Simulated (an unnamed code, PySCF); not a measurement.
Molecule: C2H6FGe (charge 0, doublet). SMILES: [CH3][Ge]([CH3])[F]
Geometry: optimised at B3LYP-D3(BJ)/def2-TZVP (unnamed code).

Property: size of the dipole moment, in D. Terms: no dispersion term unless named; six Cartesian d functions in 6-31G* and its kin unless marked 5d; UHF or UKS for open shells; LANL2DZ with its own core potentials from Na on; spin-orbit terms left out; non-relativistic. First-principles rows: single points at B3LYP-D3(BJ) geometries (unnamed code).

```json
[
 {"level": "PBE/3-21G", "program": "unnamed code", "size of the dipole moment (D)": "2.06"},
 {"level": "PBE/6-31G*", "program": "unnamed code", "size of the dipole moment (D)": "2.35"},
 {"level": "BP86/def2-SVP", "program": "PySCF", "size of the dipole moment (D)": "2.34"},
 {"level": "BP86/6-31G* with LANL2DZ past Ar (5d)", "program": "PySCF", "size of the dipole moment (D)": "2.33"},
 {"level": "B3LYP/STO-3G", "program": "unnamed code", "size of the dipole moment (D)": "0.57"},
 {"level": "B3LYP/6-31G* with LANL2DZ past Ar", "program": "unnamed code", "size of the dipole moment (D)": "2.48"},
 {"level": "M06-2X/6-31G* with LANL2DZ past Ar (5d)", "program": "PySCF", "size of the dipole moment (D)": "2.52"}
]
```

No value to compare with is used here. The 7 habitual levels span 0.57 (B3LYP/STO-3G) to 2.52 D (M06-2X/6-31G* with LANL2DZ past Ar (5d)).

The levels are drawn from those run, B3LYP/6-31G* more often than the rest, none by its result; left out are runs that failed, that the program found above a lower state of the same kind, or whose <S^2> lies over 0.5 above the pure value.
